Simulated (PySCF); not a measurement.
A series of related molecules.

All values: PBE0/def2-SVPD (PySCF) at PBE0-D3(BJ)/def2-SVP geometries, gas phase, one conformer each. Core orbitals are frozen in the response; Δα² is half the sum of the squared differences of the principal polarisabilities. The calculation is non-relativistic, for germanium and bromine too.

(1) Rank by dipole moment, lowest first.
A. GeCl2Me2, `[CH3][Ge]([CH3])([Cl])[Cl]`
B. Ge(CN)2Me2, `[CH3][Ge]([CH3])([C]#N)[C]#N`
C. GeBr2Me2, `[CH3][Ge]([CH3])([Br])[Br]`
D. Ge(vinyl)2Me2, `C=[CH][Ge]([CH3])([CH3])[CH]=C`
E. Ge(NH2)2Me2, `[CH3][Ge]([CH3])([NH2])[NH2]`
F. GeF2Me2, `[CH3][Ge]([CH3])([F])[F]`

(2) Rank by HOMO–LUMO gap, lowest first.
A. Ge(SH)2Me2, `[CH3][Ge]([CH3])([SH])[SH]`
B. GeCl2Me2, `[CH3][Ge]([CH3])([Cl])[Cl]`
C. GeF2Me2, `[CH3][Ge]([CH3])([F])[F]`
D. Ge(CCH)2Me2, `C#[C][Ge]([CH3])([CH3])[C]#C`
E. GeBr2Me2, `[CH3][Ge]([CH3])([Br])[Br]`
F. Ge(OMe)2Me2, `C[O][Ge]([CH3])([CH3])[O]C`

(3) Rank by polarisability anisotropy Δα, highest first.
A. Ge(GeH3)2Me2 (`[CH3][Ge]([CH3])([GeH3])[GeH3]`)
B. Ge(OMe)2Me2 (`C[O][Ge]([CH3])([CH3])[O]C`)
C. Ge(SH)2Me2 (`[CH3][Ge]([CH3])([SH])[SH]`)
D. GeCl2Me2 (`[CH3][Ge]([CH3])([Cl])[Cl]`)
E. GeBr2Me2 (`[CH3][Ge]([CH3])([Br])[Br]`)
F. Ge(SiH3)2Me2 (`[CH3][Ge]([CH3])([SiH3])[SiH3]`)

## Answers

(1) D (0.12 D), E (1.23 D), C (3.02 D), A (3.26 D), F (3.62 D), B (5.40 D).

(2) A (6.94 eV), E (7.32 eV), D (7.80 eV), F (7.97 eV), B (8.28 eV), C (9.19 eV).

(3) A (3.67 Å³), F (3.00 Å³), E (2.23 Å³), C (1.92 Å³), B (1.61 Å³), D (0.75 Å³).

All values together:

| SMILES | formula | μ (D) | HOMO (eV) | LUMO (eV) | α (Å³) | Δα (Å³) | electrons | α per electron (Å³) | ΔSCF removal energy (eV) |
| --- | --- | --- | --- | --- | --- | --- | --- | --- | --- |
| [CH3][Ge]([CH3])([C]#N)[C]#N | C4H6GeN2 | 5.40 | -9.57 | -0.96 | 12.01 | 1.67 | 76 | 0.158 | – |
| [CH3][Ge]([CH3])([F])[F] | C2H6F2Ge | 3.62 | -9.12 | 0.07 | 7.82 | 1.68 | 68 | 0.115 | – |
| C#[C][Ge]([CH3])([CH3])[C]#C | C6H8Ge | 0.74 | -7.83 | -0.03 | 14.36 | 3.52 | 76 | 0.189 | – |
| [CH3][Ge]([CH3])([GeH3])[GeH3] | C2H12Ge3 | 1.21 | -7.37 | -0.01 | 19.09 | 3.67 | 120 | 0.159 | – |
| C=[CH][Ge]([CH3])([CH3])[CH]=C | C6H12Ge | 0.12 | -7.44 | -0.30 | 15.30 | 3.61 | 80 | 0.191 | – |
| [CH3][Ge]([CH3])([Cl])[Cl] | C2H6Cl2Ge | 3.26 | -8.60 | -0.31 | 12.18 | 0.75 | 84 | 0.145 | – |
| [CH3][Ge]([CH3])([SiH3])[SiH3] | C2H12GeSi2 | 1.10 | -7.44 | -0.04 | 17.98 | 3.00 | 84 | 0.214 | – |
| [CH3][Ge]([CH3])([SH])[SH] | C2H8GeS2 | 1.53 | -7.09 | -0.15 | 14.83 | 1.92 | 84 | 0.177 | – |
| [CH3][Ge]([CH3])([N]=C=O)[N]=C=O | C4H6GeN2O2 | 4.90 | -8.34 | -0.12 | 13.82 | 3.86 | 92 | 0.150 | 10.02 |
| [CH3][Ge]([CH3])([Br])[Br] | C2H6Br2Ge | 3.02 | -8.17 | -0.84 | 14.69 | 2.23 | 120 | 0.122 | – |
| C[O][Ge]([CH3])([CH3])[O]C | C4H12GeO2 | 0.95 | -7.63 | 0.34 | 12.77 | 1.61 | 84 | 0.152 | – |
| [CH3][Ge]([CH3])([NH2])[NH2] | C2H10GeN2 | 1.23 | -7.03 | 0.23 | 10.79 | 0.83 | 68 | 0.159 | – |

Conformers: `C=[CH][Ge]([CH3])([CH3])[CH]=C`; `[CH3][Ge]([CH3])([SH])[SH]`; `[CH3][Ge]([CH3])([N]=C=O)[N]=C=O`; `C[O][Ge]([CH3])([CH3])[O]C`; `[CH3][Ge]([CH3])([NH2])[NH2]`.

A dash marks a removal energy that wasn't run or isn't settled.

Problem. How closely does the mean polarisability follow the number of electrons in this set?

Solution. The correlation coefficient is 0.64; α per electron runs from 0.115 to 0.214 Å³.

Cost: 12 timed runs behind this (TDDFT PBE0/def2-SVPD; inputs of 11 to 19 atoms) needed 59 s to 13 min of wall time each (median 1.7 min), on one thread of Arm Neoverse V1 or Intel Xeon at 2.5 GHz. The hosts were shared, so the times are rough.
